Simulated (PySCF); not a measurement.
Two species compared at the same levels of theory.

First species: C7H7N2P.
Geometry (GFN2-xTB, Å), atoms numbered from 1 in this order:
```
atom  x, y, z in Å
C1     2.6774    0.0205    0.9933
C2     1.8463    0.4432    0.2335
C3     0.9062    0.9601   -0.6644
P4     0.9789    2.4808   -1.5146
C5    -0.5575    2.0011   -2.2190
N6    -1.0271    0.8414   -1.8400
N7    -0.2122    0.2657   -0.9845
C8    -0.5840   -1.0010   -0.3977
C9    -1.2469   -0.7837    0.9329
C10   -0.7831   -1.2555    2.0734
H11    3.4027   -0.3431    1.6576
H12   -1.1253    2.5777   -2.9275
H13   -1.2826   -1.4750   -1.0935
H14    0.3101   -1.6199   -0.2846
H15   -2.1412   -0.1762    0.8991
H16    0.1123   -1.8536    2.1166
H17   -1.2810   -1.0706    3.0095
```

Second species: N-methylpropionamide, C4H9NO.
SMILES: `CCC(=O)NC`

Levels: PBE0/pcSseg-1 for dipole moment, HOMO energy, LUMO energy and HOMO–LUMO gap; GFN2-xTB for rotational constant A and rotational constant C. Geometries: GFN2-xTB. Each structure is a single optimised conformer of the isolated species, non-relativistic unless stated. Electronic properties by PySCF.

The conformers computed, where there is a choice (atom-mapped SMILES and torsion angles):
- `[CH:1]#[C:2][c:3]1[p:4][cH:5][n:6][n:7]1[CH2:8][CH:9]=[CH2:10]`: N6–N7–C8–C9 -95°, N7–C8–C9–C10 -119°
- `[CH3:1][CH2:2][C:3](=[O:4])[NH:5][CH3:6]`: C1–C2–C3–O4 0°, C2–C3–N5–C6 180°

Which has the higher HOMO energy?

The first: -6.82 eV against -7.25 eV, a difference of 0.43 eV.

Which has the higher HOMO–LUMO gap?

The second: 8.28 eV against 5.37 eV, a difference of 2.91 eV.

Which of the two has the higher rotational constant A, and by how much?

The second: 9.331 GHz against 1.817 GHz, a difference of 7.514 GHz.

Which has the higher dipole moment?

The second: 3.68 D against 2.51 D, a difference of 1.17 D.

Which of the two has the higher LUMO energy, and by how much?

The second: 1.03 eV against -1.45 eV, a difference of 2.48 eV.

Which of the two has the higher rotational constant C, and by how much?

The second: 1.758 GHz against 0.702 GHz, a difference of 1.056 GHz.

On the first: In atomic units the dipole is 0.99 e·bohr (1 au = 2.5417 D).

On the second: A dipole of 3.68 D is allowed in Cs, and pure rotational transitions are dipole-allowed. In atomic units the dipole is 1.45 e·bohr (1 au = 2.5417 D).

Time and hardware: of two timed runs behind this (PBE0/pcSseg-1 NMR shielding; inputs of 15 to 17 atoms), the shorter needed 16 s of wall time and the longer 42 s, on one thread (processor not recorded).
